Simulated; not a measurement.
Species: Te. Configuration: [Kr] 4d8 5s2 5p4 5d2 (not the ground configuration).

All-electron calculation, Dirac Kohn-Sham, SOGGA, spin-unpolarised, spherical densities, point nucleus; open shells are shared between the two j in proportion to 2j + 1. Program: a radial shooting solver on a logarithmic mesh with Libxc functionals.

Energy parts (hartree):
total: -6789.72201
kinetic: 7181.11269
electron-nucleus: -16459.50482
Hartree: 2660.19451
exchange-correlation: -171.52439

Orbitals (lengths in bohr, moments of r in powers of bohr; <r^-3> diverges for s and p1/2; r(90%) holds 90 % of the orbital's charge):
| orbital | occ. | eigenvalue (hartree) | r(90%) | <r^-3> | <r^2> | <r^4> | small-component weight |
|---|---|---|---|---|---|---|---|
| 1s1/2 | 2 | -1161.870 | 0.0500 | - | 0.001049 | 2.875e-06 | 3.66e-02 |
| 2s1/2 | 2 | -178.9462 | 0.185 | - | 0.01689 | 0.0004921 | 7.80e-03 |
| 2p1/2 | 2 | -167.7389 | 0.165 | - | 0.01251 | 0.0003151 | 7.82e-03 |
| 2p3/2 | 4 | -157.6601 | 0.173 | 4903 | 0.01380 | 0.0003755 | 7.44e-03 |
| 3s1/2 | 2 | -36.34064 | 0.474 | - | 0.1186 | 0.02143 | 2.29e-03 |
| 3p1/2 | 2 | -31.73415 | 0.470 | - | 0.1133 | 0.02053 | 2.24e-03 |
| 3p3/2 | 4 | -29.85369 | 0.486 | 934.0 | 0.1215 | 0.02352 | 2.13e-03 |
| 3d3/2 | 4 | -21.72683 | 0.463 | 148.7 | 0.1028 | 0.01940 | 2.02e-03 |
| 3d5/2 | 6 | -21.33318 | 0.468 | 137.9 | 0.1052 | 0.02025 | 1.98e-03 |
| 4s1/2 | 2 | -6.83986 | 1.09 | - | 0.6471 | 0.6141 | 6.59e-04 |
| 4p1/2 | 2 | -5.23915 | 1.15 | - | 0.7105 | 0.7637 | 6.01e-04 |
| 4p3/2 | 4 | -4.86881 | 1.19 | 184.4 | 0.7594 | 0.8729 | 5.69e-04 |
| 4d3/2 | 3.2 | -2.28657 | 1.40 | 22.75 | 0.9944 | 1.658 | 4.38e-04 |
| 4d5/2 | 4.8 | -2.22751 | 1.42 | 20.95 | 1.017 | 1.735 | 4.30e-04 |
| 5s1/2 | 2 | -0.90559 | 2.72 | - | 3.991 | 23.80 | 1.32e-04 |
| 5p1/2 | 1.33333 | -0.51816 | 3.20 | - | 5.394 | 45.73 | 9.85e-05 |
| 5p3/2 | 2.66667 | -0.47182 | 3.33 | 22.90 | 5.836 | 53.75 | 9.14e-05 |
| 5d3/2 | 0.8 | -0.03731 | 7.72 | 0.8409 | 26.87 | 1639 | 2.44e-05 |
| 5d5/2 | 1.2 | -0.03520 | 7.93 | 0.7516 | 28.24 | 1815 | 2.33e-05 |

The highest occupied level is 5d5/2 at -0.958 eV. The density falls to 0.001 e/bohr^3 at r = 5.08 bohr.

The calculation behind this needed 0.13 s of wall time on one thread (processor not recorded).
